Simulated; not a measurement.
ClH₃OSiSn (`[SiH3][O][Sn][Cl]`). Charge 0, multiplicity 1. Sn: def2 effective core potential.

Cartesian coordinates in Å:
```
Si 0.5410 -0.7512 -0.2848
O -0.1650 0.5802 -0.9375
Sn -1.2626 2.1166 -0.3995
Cl -1.4141 1.5654 1.9101
H -0.4742 -1.6472 0.3309
H 1.2365 -1.4909 -1.3710
H 1.5384 -0.3730 0.7518
```

Question: List the harmonic frequencies (cm⁻¹, unscaled) at PBE0-D4/def2-TZVP. (Best estimate.)

Answer: the program gave: 65, 72, 90, 184, 338, 445, 725, 727, 950, 957, 958, 990, 2216, 2216, 2220.

Question: Is this a minimum?

Answer: Yes, all 15 modes are real.

Question: Give the ideal-gas thermochemistry at 298.15 K and 1 bar (rigid rotor, harmonic oscillator; point group Cs, symmetry number 1).

Answer: Zero-point energy 78.7 kJ/mol; H(298) − E = 99.0 kJ/mol; entropy 367.4 J/(mol·K), of which translation 175.0, rotation 119.7, vibration 72.7; G(298) − E = -10.6 kJ/mol. Modes under 100 cm⁻¹ are hindered rotations or soft bends, so the harmonic entropy is rough.

Wall-clock times of runs on this molecule (7 atoms): PBE0-D4/def2-TZVP relaxation, 43 s; PBE0-D4/def2-TZVP vibrational analysis, 2.8 min. They ran on 2 threads (processor not recorded). The program was a development build.
